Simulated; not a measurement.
The numbers below are computed, except where a source is named.
Ionisation ladder of curium, from Cm24+ to Cm45+. Each ion is in the ground configuration listed by NIST, and IE = E(next ion) - E(this ion). Level of theory: scalar-relativistic Kohn-Sham, SCAN, spin-polarised, spherical densities, finite nucleus; open shells are filled with parallel spins first (spin-orbit coupling, left out, can overturn this in heavy ions); meta-GGA in the generalised Kohn-Sham scheme; Fermi nuclear charge, rms radius 5.8153 fm (a radial shooting solver on a logarithmic mesh with Libxc functionals).

species	configuration	E (hartree)	IE, Delta-SCF (eV)	-e(HOMO) (eV)	HOMO	<r> HOMO (bohr)	IE, NIST (eV)	kind	error (eV)
Cm24+	[Xe] 4f14 5d4	-30989.2048	654.79	639.82	5d up	0.710	657	theory	-2.2
Cm25+	[Xe] 4f14 5d3	-30965.1418	685.80	670.73	5d up	0.704	689	theory	-3.2
Cm26+	[Xe] 4f14 5d2	-30939.9390	717.01	701.87	5d up	0.698	723	theory	-6.0
Cm27+	[Xe] 4f14 5d1	-30913.5894	748.34	733.19	5d up	0.692	755	theory	-6.7
Cm28+	[Xe] 4f14	-30886.0884	929.60	913.63	5p	0.635	910	theory	+19.6
Cm29+	[Kr] 4d10 4f14 5s2 5p5	-30851.9262	963.57	947.07	5p down	0.631	950	theory	+13.6
Cm30+	[Kr] 4d10 4f14 5s2 5p4	-30816.5157	997.43	982.08	5p down	0.626	990	theory	+7.4
Cm31+	[Kr] 4d10 4f14 5s2 5p3	-30779.8609	1042.3	1025.9	5p up	0.622	1030	theory	+12.3
Cm32+	[Kr] 4d10 4f14 5s2 5p2	-30741.5565	1077.1	1060.3	5p up	0.619	1140	theory	-62.9
Cm33+	[Kr] 4d10 4f14 5s2 5p1	-30701.9726	1111.9	1096.2	5p up	0.614	1180	theory	-68.1
Cm34+	[Kr] 4d10 4f14 5s2	-30661.1101	1297.5	1281.0	5s	0.564	1300	theory	-2.5
Cm35+	[Kr] 4d10 4f14 5s1	-30613.4265	1339.7	1323.0	5s up	0.561	1340	theory	-0.3
Cm36+	[Kr] 4d10 4f14	-30564.1926	1594.5	1561.3	4f	0.312	1480	theory	+114.5
Cm37+	[Kr] 4d10 4f13	-30505.5971	1662.6	1629.0	4f down	0.309	1560	theory	+102.6
Cm38+	[Kr] 4d10 4f12	-30444.4991	1731.6	1697.6	4f down	0.307	1650	theory	+81.6
Cm39+	[Kr] 4d10 4f11	-30380.8655	1801.4	1767.0	4f down	0.304	1730	theory	+71.4
Cm40+	[Kr] 4d10 4f10	-30314.6647	1872.1	1837.3	4f down	0.301	1810	theory	+62.1
Cm41+	[Kr] 4d10 4f9	-30245.8660	1943.6	1908.5	4f down	0.298	1890	theory	+53.6
Cm42+	[Kr] 4d10 4f8	-30174.4403	2015.8	1980.4	4f down	0.296	1980	theory	+35.8
Cm43+	[Kr] 4d10 4f7	-30100.3596	2113.5	2076.7	4f up	0.292	2060	theory	+53.5
Cm44+	[Kr] 4d10 4f6	-30022.6906	2189.2	2152.0	4f up	0.289	2160	theory	+29.2
Cm45+	[Kr] 4d10 4f5	-29942.2396	2265.7	2228.2	4f up	0.287	2240	theory	+25.7

Reference values: NIST Atomic Spectra Database (exp. = measured, semi-emp. = semi-empirical, theory = theoretical value adopted there). The ionisation energy per charge of the ion left behind rises most, in proportion, at Cm28+ ([Xe] 4f14), from 26.726 to 32.055 eV. Open shells are spherical and high-spin; term and fine-structure splittings are not resolved. Spin-orbit splitting is averaged out at the scalar-relativistic level.

Timing: 23 timed runs behind this needed 0.19 to 0.28 s of wall time each (median 0.22 s), on one thread (processor not recorded).
